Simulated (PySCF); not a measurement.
PySCF was given this input:
```python
from pyscf import gto, scf, cc

mol = gto.Mole()
mol.atom = '''
    B     0.000000    0.000000    0.000000
'''
mol.basis = 'sto-3g'
mol.charge = 0
mol.spin = 1
mol.verbose = 4
mol.build()

mf = scf.UHF(mol)
mf.kernel()

mycc = cc.CCSD(mf, frozen=1)
mycc.kernel()
et = mycc.ccsd_t()
print('E(CCSD(T)) = %.10f' % (mycc.e_tot + et))
```

**Question.** Give the frozen-core MP2/STO-3G correlation energy, which PySCF prints as the starting point of the CCSD iterations.

**Answer.** -0.0187 Eh

This value belongs to the state on which the SCF converged, which isn't shown to be the lowest.
